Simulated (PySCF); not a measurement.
Several orderings of computed values.

Each SMILES stands for a single optimised conformer of the isolated species, non-relativistic unless stated; the electronic structure was computed with PySCF and density fitting.

The conformers computed, where there is a choice (atom-mapped SMILES and torsion angles):
- `[CH2:1]=[C:2]([F:3])[C:4]([F:5])([F:6])[C:7]([F:8])([F:9])[C:10]([F:11])([F:12])[F:13]`: C1–C2–C4–F5 -111°, C2–C4–C7–F8 62°, C4–C7–C10–F11 59°
- `[CH2:1]=[C:2]([C:3]([F:4])=[C:5]([F:6])[F:7])[S:8]([CH3:9])(=[O:10])=[O:11]`: C1–C2–C3–F4 27°, C1–C2–S8–C9 93°
- `[O:1]=[C:2]1[CH2:3][C@H:4]([CH2:5][CH2:6][F:7])[O:8]1`: C3–C4–C5–C6 78°, C4–C5–C6–F7 -65°
- `[CH2:1]=[CH:2][CH2:3][P:4]([CH3:5])[P:6]([CH3:7])[CH3:8]`: C1–C2–C3–P4 -111°, C2–C3–P4–C5 73°, C3–P4–P6–C7 83°
- `[F:1][c:2]1[cH:3][cH:4][c:5]([SH:6])[c:7]([O:8][C:9]([F:10])([F:11])[F:12])[cH:13]1`: C5–C7–O8–C9 -179°, C7–O8–C9–F10 61°, H–S6–C5–C4 180°
- `[CH3:1][C@H:2]([CH2:3][C:4]([F:5])([F:6])[F:7])[S:8](=[O:9])(=[O:10])[Cl:11]`: C1–C2–C3–C4 79°, C2–C3–C4–F5 -65°, C1–C2–S8–O9 175°

The conformers of `CC[PH+]1CCC(=O)CC1`, `N#Cc1ccc2c(c1)[C@H](F)CC2`, `C=C(C)[PH+]1CCOCC1` and `COC[PH2+]C1=CCCC1` aren't listed.

**Question.** Rank by smallest rotational constant, highest first (GFN2-xTB).
A. `C=C(C(F)=C(F)F)S(C)(=O)=O`
B. `CS(C)=O`
C. `FC(F)(F)C(F)(F)C(C(=C)F)(F)F`
D. `N#[O+]`
E. `O1C(=O)C[C@@H]1CCF`

**Answer.** D (61.160 GHz), B (4.154 GHz), E (0.999 GHz), C (0.676 GHz), A (0.603 GHz).

**Question.** By how much do the two ends of that ranking differ?

**Answer.** By 60.557 GHz, between `N#[O+]` and `C=C(C(F)=C(F)F)S(C)(=O)=O`.

**Question.** Rank by dipole moment, highest first (PBE0/pcSseg-1 at GFN2-xTB geometries).
A. `C(=C)(C(F)(C(F)(C(F)(F)F)F)F)F`
B. `C=CCP(C)P(C)C`
C. `CS(C)=O`
D. `O1C(C[C@@H]1CCF)=O`
E. `Fc1ccc(S)c(OC(F)(F)F)c1`

**Answer.** D (4.46 D), C (3.77 D), A (2.19 D), E (1.28 D), B (0.37 D).

**Question.** By how much do the two ends of that ranking differ?

**Answer.** By 4.09 D, between `O=C1C[C@H](CCF)O1` and `C=CCP(C)P(C)C`.

**Question.** Rank by HOMO energy, lowest first (PBE0/pcSseg-1 at GFN2-xTB geometries).
A. `Fc1ccc(S)c(OC(F)(F)F)c1`
B. `C=C(C)[PH+]1CCOCC1`
C. `COC[PH2+]C1=CCCC1`
D. `C=C(C(F)(F)C(F)(F)C(F)(F)F)F`
E. `N#CC1=CC2=C(C=C1)CC[C@H]2F`
F. `C1C[PH+](CC)CCC1=O`
G. `N#[O+]`

**Answer.** G (-25.42 eV), B (-11.88 eV), C (-11.58 eV), F (-11.17 eV), D (-8.66 eV), E (-7.64 eV), A (-6.71 eV).

**Question.** Rank by HOMO–LUMO gap, highest first (PBE0/pcSseg-1 at GFN2-xTB geometries).
A. `N#[O+]`
B. `C(C[C@@H](C)S(=O)(=O)Cl)(F)(F)F`
C. `Fc1ccc(S)c(OC(F)(F)F)c1`
D. `CS(C)=O`

**Answer.** A (12.43 eV), B (7.71 eV), D (7.56 eV), C (5.67 eV).

**Question.** By how much do the two ends of that ranking differ?

**Answer.** By 6.76 eV, between `N#[O+]` and `Fc1ccc(S)c(OC(F)(F)F)c1`.

Timing: 12 timed runs behind this (PBE0/pcSseg-1 NMR shielding; inputs of 2 to 23 atoms) took 0.9 s to 3.7 min of wall time each (median 55 s), on one thread of Arm Neoverse N1 or Arm Neoverse V1 (where recorded). Some hosts were shared, so the times are rough.
